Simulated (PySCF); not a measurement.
Record of a relaxation.

Species: C5H9GeNS.
Numbering: `[CH3:1][C@@H:2]1[GeH2:3][CH2:4][C@:5]1([SH:6])[C:7]#[N:8]` (hydrogens: H9, H10, H11 on C1; H12 on C2; H13, H14 on Ge3; H15, H16 on C4; H17 on S6)

Method: PySCF, PBE0-D3(BJ)/def2-SVP geometry optimisation, gas phase; density fitting, grid level 1; the optimiser is geomeTRIC in internal coordinates, started from a GFN2-xTB structure. The frame can shift and turn from step to step; on so coarse a grid that alone can change the energy by a few meV, and forces under 0.02 eV/Å are noise.

Step 0: E = -74140.0009 eV, largest atomic force 1.856 eV/Å
```
atom  x, y, z in Å  |  force x, y, z in eV/Å
C1     -1.598   -0.583    0.955    0.250   0.421  -0.210
C2     -0.524    0.459    0.690   -0.302   0.032   0.002
Ge3    -0.698    1.354   -1.099    0.502  -0.674   0.386
C4      0.621   -0.122   -1.339   -0.106   0.137  -0.090
C5      0.805   -0.155    0.188    0.363   0.836  -0.317
S6      2.126    1.040    0.680   -0.445   0.313   0.388
C7      1.148   -1.437    0.729   -0.207   0.788  -0.265
N8      1.440   -2.463    1.144    0.405  -1.690   0.650
H9     -1.769   -1.202    0.074   -0.158  -0.290  -0.246
H10    -2.533   -0.087    1.211   -0.366   0.095   0.083
H11    -1.315   -1.237    1.780    0.083  -0.262   0.285
H12    -0.368    1.063    1.585   -0.010   0.276   0.230
H13    -2.017    1.229   -1.820   -0.528  -0.133  -0.207
H14    -0.155    2.747   -1.255    0.214   0.529  -0.007
H15     1.548    0.019   -1.891    0.235   0.083  -0.227
H16     0.158   -1.048   -1.685   -0.284  -0.216  -0.169
H17     3.125    0.433    0.041    0.353  -0.245  -0.285
```

Step 1: E = -74140.0911 eV, largest atomic force 0.225 eV/Å
```
atom  x, y, z in Å  |  force x, y, z in eV/Å
C1     -1.887   -0.469    0.667   -0.030  -0.065   0.006
C2     -0.809    0.571    0.423    0.039   0.033   0.031
Ge3    -0.954    1.439   -1.368   -0.120   0.171  -0.082
C4      0.371   -0.017   -1.607    0.018   0.006  -0.019
C5      0.557   -0.025   -0.068   -0.082  -0.047   0.018
S6      1.815    1.207    0.450    0.171  -0.116  -0.088
C7      0.896   -1.331    0.489    0.050   0.053   0.007
N8      1.161   -2.378    0.905   -0.020  -0.061   0.020
H9     -2.069   -1.104   -0.216    0.002   0.016   0.021
H10    -2.840    0.021    0.921    0.015  -0.010  -0.007
H11    -1.617   -1.140    1.500   -0.013   0.021  -0.025
H12    -0.678    1.198    1.319   -0.015   0.016  -0.035
H13    -2.324    1.259   -2.074    0.173   0.011   0.066
H14    -0.439    2.888   -1.516   -0.080  -0.177   0.002
H15     1.295    0.113   -2.183   -0.013   0.015  -0.016
H16    -0.132   -0.938   -1.947    0.000   0.032   0.019
H17     2.842    0.654   -0.244   -0.095   0.102   0.083
```

Step 2: E = -74140.0958 eV, largest atomic force 0.030 eV/Å
```
atom  x, y, z in Å  |  force x, y, z in eV/Å
C1     -1.886   -0.470    0.668   -0.005  -0.013   0.005
C2     -0.808    0.573    0.424    0.024  -0.002   0.001
Ge3    -0.958    1.440   -1.368    0.001  -0.001   0.025
C4      0.372   -0.011   -1.607    0.015   0.004   0.003
C5      0.559   -0.025   -0.067   -0.018  -0.013  -0.017
S6      1.826    1.198    0.455    0.001  -0.001   0.024
C7      0.893   -1.334    0.489    0.028   0.012   0.000
N8      1.148   -2.385    0.903   -0.020  -0.008   0.003
H9     -2.065   -1.105   -0.215    0.003   0.002   0.000
H10    -2.839    0.019    0.919   -0.001   0.002  -0.002
H11    -1.616   -1.139    1.501   -0.001   0.002  -0.001
H12    -0.680    1.203    1.317    0.000   0.013  -0.013
H13    -2.314    1.250   -2.073    0.002  -0.014  -0.008
H14    -0.456    2.880   -1.521   -0.003   0.012  -0.005
H15     1.294    0.123   -2.186   -0.006   0.006  -0.002
H16    -0.132   -0.930   -1.946   -0.004   0.000  -0.001
H17     2.853    0.663   -0.243   -0.015  -0.002  -0.011
```

Step 3: E = -74140.0963 eV, largest atomic force 0.026 eV/Å
```
atom  x, y, z in Å  |  force x, y, z in eV/Å
C1     -1.884   -0.471    0.669   -0.007   0.006   0.007
C2     -0.806    0.573    0.425   -0.007  -0.022  -0.002
Ge3    -0.960    1.439   -1.367    0.015  -0.003   0.021
C4      0.375   -0.007   -1.606    0.006  -0.003   0.005
C5      0.560   -0.025   -0.066   -0.008   0.007  -0.009
S6      1.827    1.195    0.461   -0.004  -0.001   0.013
C7      0.891   -1.335    0.488    0.014   0.000  -0.002
N8      1.139   -2.389    0.902   -0.013   0.002   0.001
H9     -2.061   -1.107   -0.213    0.002  -0.001  -0.002
H10    -2.837    0.017    0.918   -0.002   0.000  -0.001
H11    -1.614   -1.138    1.503    0.001  -0.001   0.002
H12    -0.680    1.206    1.316    0.005   0.008  -0.006
H13    -2.312    1.241   -2.075   -0.012  -0.011  -0.008
H14    -0.464    2.881   -1.522   -0.001   0.017  -0.003
H15     1.296    0.130   -2.185    0.001   0.003   0.002
H16    -0.128   -0.926   -1.948    0.000  -0.002  -0.004
H17     2.848    0.664   -0.247    0.009   0.002  -0.012
```

Step 4: E = -74140.0966 eV, largest atomic force 0.036 eV/Å
```
atom  x, y, z in Å  |  force x, y, z in eV/Å
C1     -1.883   -0.473    0.671    0.003   0.015   0.006
C2     -0.806    0.572    0.425   -0.027  -0.023  -0.002
Ge3    -0.961    1.437   -1.366    0.018   0.008   0.000
C4      0.380   -0.002   -1.605   -0.007  -0.006  -0.001
C5      0.561   -0.025   -0.065    0.011   0.013   0.003
S6      1.829    1.193    0.468   -0.009   0.002   0.003
C7      0.890   -1.337    0.486   -0.003  -0.008  -0.003
N8      1.128   -2.393    0.898   -0.001   0.005   0.000
H9     -2.058   -1.110   -0.211    0.001  -0.004  -0.001
H10    -2.837    0.015    0.918    0.001   0.000  -0.001
H11    -1.614   -1.138    1.507    0.001  -0.002   0.002
H12    -0.681    1.208    1.314    0.009   0.001   0.001
H13    -2.310    1.226   -2.078   -0.007  -0.004   0.000
H14    -0.476    2.883   -1.521   -0.005   0.003  -0.001
H15     1.302    0.140   -2.183    0.004   0.000   0.004
H16    -0.119   -0.921   -1.951    0.005  -0.001  -0.005
H17     2.846    0.674   -0.255    0.007   0.001  -0.005
```

Step 5: E = -74140.0967 eV, largest atomic force 0.024 eV/Å
```
atom  x, y, z in Å  |  force x, y, z in eV/Å
C1     -1.883   -0.474    0.672    0.004   0.008   0.004
C2     -0.806    0.570    0.425   -0.021  -0.011  -0.003
Ge3    -0.962    1.436   -1.366    0.011   0.006  -0.003
C4      0.383    0.000   -1.606   -0.009  -0.003  -0.002
C5      0.562   -0.025   -0.065    0.012   0.006   0.006
S6      1.828    1.193    0.472   -0.004  -0.001  -0.003
C7      0.890   -1.338    0.484   -0.006  -0.004  -0.003
N8      1.124   -2.395    0.896    0.003   0.002   0.001
H9     -2.057   -1.114   -0.208    0.000  -0.002   0.000
H10    -2.837    0.014    0.918    0.000  -0.001  -0.001
H11    -1.614   -1.138    1.509    0.000  -0.001   0.001
H12    -0.681    1.207    1.313    0.006  -0.001   0.001
H13    -2.310    1.220   -2.080   -0.002  -0.001   0.003
H14    -0.482    2.884   -1.520   -0.004  -0.001   0.000
H15     1.306    0.145   -2.181    0.003   0.001   0.003
H16    -0.113   -0.919   -1.954    0.004   0.000  -0.003
H17     2.844    0.683   -0.258    0.002   0.002   0.001
```

**Question.** Summarise the path.

**Answer.** The energy falls by 9.24 kJ/mol from step 0 to step 5; nine tenths of that is first reached at step 1. It falls at every step. The largest force goes from 1.856 to 0.024 eV/Å. Among the bonds Ge3–H13 changes most, from 1.508 to 1.540 Å; the atoms move by 0.050 Å rms after alignment.

What follows is the cost of the whole optimisation. On one thread of an Arm Neoverse V1, no GPU (shared host), this took 86 s of wall time and 0.88 GiB of memory at its peak.
